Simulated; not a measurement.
Computed with an electronic-structure code on PBE0-D4/def2-TZVP structures; ΔE is electronic, products minus reactants. CCSD(T)/CBS adds triple-zeta CCSD(T) − MP2 to the extrapolated MP2 energy (def2 sets, frozen cores). This one scheme is used for every species. Functionals use def2-TZVPP. B3LYP here is the variant with VWN-RPA as its local correlation; programs differ in this. def2 core potentials past Kr. For Y outer-core shells are correlated without core-valence functions, which leaves a few kJ/mol of doubt a bond. Each species was taken in one conformer, which may not be the lowest.

Consider the ligand exchange at a Y–F bond: `[OH][Y]([OH])[F]` + NH₃ → `[NH2][Y]([OH])[OH]` + H–F.

**Question.** Is it downhill or uphill in electronic energy at CCSD(T)/CBS, and by how much? (An estimate is asked.)

**Answer.** Computed: Uphill: ΔE = +131.1 kJ/mol.

**Question.** What do these levels give: r2SCAN-D4, B97M-V, B3LYP-D4, ωB97M-V, PBE0, r2SCAN0, BHLYP, CAM-B3LYP, MP2/def2-SVP, CCSD(T)/def2-SVP, MP2/def2-QZVPP, MP2/CBS(def2)? (Best estimate.)

**Answer.** The calculation gave: r2SCAN-D4 139.8, B97M-V 144.1, B3LYP-D4 138.8, ωB97M-V 137.2, PBE0 135.7, r2SCAN0 137.7, BHLYP 142.1, CAM-B3LYP 144.2, MP2/def2-SVP 144.8, CCSD(T)/def2-SVP 145.1, MP2/def2-QZVPP 129.2, MP2/CBS(def2) 130.0 kJ/mol.

**Question.** What do rigid-rotor, harmonic-oscillator terms from PBE0-D4/def2-TZVP frequencies (298.15 K, 1 bar) make of the CCSD(T)/CBS value? (An estimate is asked.)

**Answer.** The calculation gave: ΔZPE = -6.0 kJ/mol, ΔH = +126.1 kJ/mol, ΔS = -8 J/(mol·K), ΔG = +128.4 kJ/mol.

Largest T1 diagnostic among the species: 0.014.

At CCSD(T), def2-SVP lies +14.0 kJ/mol from the extrapolated value and def2-TZVPP −4.6 kJ/mol. In def2-TZVPP, CCSD(T) changes the Hartree–Fock value by −17.1 kJ/mol (the triples alone add −1.7 kJ/mol) and MP2 by −18.1 kJ/mol.

Wall-clock times of runs on species here (2 to 8 atoms): PBE0-D4/def2-TZVPP single point (4 runs), 0.15 to 2.2 s each on 2 to 4 threads; r2SCAN-D4/def2-TZVPP single point (4 runs), 0.5 to 4.1 s each on 2 to 4 threads; MP2/def2-QZVPP single point (2 runs), 6 to 10 s each on 4 threads; CCSD(T)/def2-TZVPP single point (4 runs), 0.25 s to 1.7 min each on 2 to 4 threads. The processor was AMD EPYC 7R13 (where recorded). Some hosts were shared with other jobs. The program was a development build.
